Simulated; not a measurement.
`CCB(F)CC` + H₂O → `CCB(O)CC` + H–F  (formal hydrolysis of a B–F bond)

Calculated with an electronic-structure code (gas phase, PBE0-D4/def2-TZVP geometries, no zero-point term in ΔE). CBS: MP2 limit from def2 TZ/QZ plus the TZ coupled-cluster correction, frozen cores. This one scheme is used for every species. Functionals use def2-TZVPP. B3LYP here is the variant with VWN-RPA as its local correlation; programs differ in this. HSE06 is defined as in plane-wave codes. One conformer a species, not always the lowest.

CCSD(T)/CBS gives +3.8 kcal/mol.

(1) Another level gave +5.1 kcal/mol. Which?
A. B3LYP/def2-TZVPP
B. HSE06-D4/def2-TZVPP
C. MP2/def2-TZVPP
D. CAM-B3LYP-D4/def2-TZVPP

Largest T1 diagnostic among the species: 0.011.

Results:

(1) D. CAM-B3LYP-D4 5.1, B3LYP 6.1, HSE06-D4 4.0, MP2/def2-TZVPP 2.8 kcal/mol.

The D4 term adds −1.5 kcal/mol with B3LYP and −0.9 kcal/mol with PBE0; it sums over pairs of atoms, weighted by their polarisabilities, and B3LYP, whose exchange is more repulsive, gets the larger term. Leaving LDA and LC-ωPBE aside and taking each functional with its dispersion term where it has one, the values, not all of them listed here, spread over 2.5 kcal/mol, from revPBE-D4 to B97M-V. LDA lies −1.4 kcal/mol from PBE without D4. In def2-TZVPP, CCSD(T) changes the Hartree–Fock value by −4.1 kcal/mol (the triples alone add −0.6 kcal/mol) and MP2 changes it by −4.8 kcal/mol.

CCSD(T)/CBS has its own doubt, a few kJ/mol and more with outer-core shells, so smaller differences from it don't rank the levels.

Wall-clock times of runs on species here (2 to 17 atoms): revPBE-D4/def2-TZVPP single point (4 runs), 0.15 to 2 s each; CCSD(T)/def2-TZVPP single point (4 runs), 0.25 s to 7.4 min each. They ran on 2 to 8 threads of Intel Xeon 6975P-C or Intel Xeon at 2.8 GHz (where recorded). Some hosts were shared, so the times are rough. The program was a development build.
